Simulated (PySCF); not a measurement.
**Finite-field polarisability of Po²⁺ (polonium, charge +2)**

[Xe] 4f14 5d10 6s2 6p2, high-spin 3P determinant. All numbers are calculated (PySCF 2.14, a scalar-relativistic core potential, in aug-cc-pVDZ-PP with ECP60MDF (5s4p3d, 32 functions)). Frozen: 5s2 5p6 5d10. Energy changes in a uniform field (μhartree):

```tsv
axis	F (au)	HF	MP2	CCSD	CCSD(T)
x	0.0036	-102.323	-100.944	-100.246	-100.269
x	0.0072	-409.303	-403.790	-400.997	-401.089
y	0.0034	-99.254	-98.627	-98.153	-98.176
y	0.0068	-397.094	-394.588	-392.696	-392.785
```

By symmetry the remaining axis equals y.

Derive α along x at CCSD(T) from the two fields.

With ΔE = −αF²/2 − γF⁴/24, α = −(16 ΔE(F) − ΔE(2F))/(6F²) = 15.47 bohr³.

And the mean polarisability at each level?

The components xx, yy, zz at CCSD(T) are 15.47, 16.98, 16.98, the third axis being equal by symmetry to one of the two computed. Means: HF 16.71, MP2 16.57, CCSD 16.48, CCSD(T) 16.48 bohr³.

Spin-orbit coupling is strong in this species (close to jj coupling), so the high-spin LS determinant is a model state, not a physical level.

A double-zeta set is small for polarisabilities.
